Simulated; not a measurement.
All-electron atom: Og114+ in [He] 2s2 (not the ground configuration).

All-electron calculation, Dirac Kohn-Sham, PBE, spin-unpolarised, spherical densities, finite nucleus; Fermi nuclear charge, rms radius 6.14 fm (estimated from 0.836 A^(1/3) + 0.57 fm). Program: a radial shooting solver on a logarithmic mesh with Libxc functionals.

Energy parts (eV):
part                       energy
total                  -620295.98
kinetic                1144654.48
electron-nucleus      -1772590.92
Hartree                  12040.91
exchange-correlation     -4400.45

Orbitals (lengths in bohr, moments of r in powers of bohr; <r^-3> diverges for s and p1/2; r(max) is where P^2 peaks):
orbital	occ.	eigenvalue (eV)	r(max)	<r^-3>
1s1/2	2	-241407.0	0.004494	-
2s1/2	2	-63300.19	0.03045	-
2p1/2	0	-63249.18	0.01861	-
2p3/2	0	-47171.58	0.03130	101300
3s1/2	0	-25923.04	0.08434	-

The highest occupied level is 2s1/2 at -63300 eV. Summed over all electrons, <r^2> = 0.003286 bohr^2, which gives a Langevin (diamagnetic) susceptibility term of -0.0026 x 10^-6 cm^3/mol.

Run on one thread of a shared host, so times are rough (AMD EPYC 7R43 64-Core Processor): 0.03 s of CPU time, 0.03 s wall, 11 iterations on 2189 mesh points.
